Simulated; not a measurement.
CH7FO2Si2 can be A, `C[SiH](F)O[SiH2]O`, or B, `O[SiH2]C[SiH](O)F`.

Isolated molecules relaxed with PBE0-D4/def2-TZVP; ΔE leaves out vibrations. CCSD(T)/CBS adds triple-zeta CCSD(T) − MP2 to the extrapolated MP2 energy (def2 sets, frozen cores). DFT in def2-TZVPP. B3LYP here is the variant with VWN-RPA as its local correlation; programs differ in this. One conformer a species, not always the lowest.

A:

Z-matrix (Å, degrees):
```
C
Si 1 1.845
H 1 1.093 2 110.5
H 1 1.093 2 111.0 3 -120.0
H 1 1.093 2 110.4 3 119.7
F 2 1.604 1 108.2 3 -179.7
O 2 1.626 1 112.0 3 -61.3
H 2 1.479 1 113.7 3 61.5
Si 7 1.637 2 140.5 1 -73.7
O 9 1.639 7 111.5 2 4.8
H 9 1.477 7 109.0 2 121.1
H 9 1.483 7 107.3 2 -117.2
H 10 0.959 9 118.0 7 -69.5
```

B:

```xyz
13

O     0.395    1.826   -0.176
Si   -0.380    0.775   -1.211
C     0.074   -0.923   -0.612
Si    0.028   -1.116    1.238
O     0.965   -0.001    1.962
F    -1.504   -0.952    1.674
H     0.278    2.767   -0.318
H     0.079    1.022   -2.606
H    -1.849    0.996   -1.159
H     1.088   -1.160   -0.954
H    -0.604   -1.651   -1.071
H     0.465   -2.443    1.716
H     0.965    0.858    1.518
```

Q: Which is lower in electronic energy at CCSD(T)/CBS, and by how much? (An estimate is asked.)

A: the program gave: A, by 107.2 kJ/mol.

Q: Give E(B) − E(A) in kJ/mol with MP2/def2-TZVPP, B3LYP-D4, r2SCAN-D4, PBE0-D4, B3LYP, B2PLYP, CCSD(T)/def2-TZVPP. (Best estimate.)

A: Computed: MP2/def2-TZVPP 107.1, B3LYP-D4 109.9, r2SCAN-D4 105.6, PBE0-D4 98.3, B3LYP 113.5, B2PLYP 112.5, CCSD(T)/def2-TZVPP 107.0. None reverses the order clearly.

Largest T1 diagnostic: 0.011.

In def2-TZVPP, CCSD(T) changes the Hartree–Fock value by −26.6 kJ/mol (the triples alone add −3.9 kJ/mol) and MP2 changes it by −26.6 kJ/mol. The D4 term adds −3.6 kJ/mol with B3LYP and −1.7 kJ/mol with PBE0; it sums over pairs of atoms, weighted by their polarisabilities, and B3LYP, whose exchange is more repulsive, gets the larger term.

Wall times of runs on species here (13 atoms): r2SCAN-D4/def2-TZVPP single point (2 runs), 3.2 to 3.8 s each; B3LYP-D4/def2-TZVPP single point (2 runs), 3.5 to 4.1 s each; PBE0-D4/def2-TZVPP single point (2 runs), 3.4 to 4.8 s each; CCSD(T)/def2-TZVPP single point (2 runs), 6 to 8.5 s each; PBE0-D4/def2-TZVP relaxation (2 runs), 35 to 97 s each. They ran on one NVIDIA H100 GPU, with 2 threads of AMD EPYC 7R13. The hosts and some GPUs were shared, so the times are rough. The program was a development build.
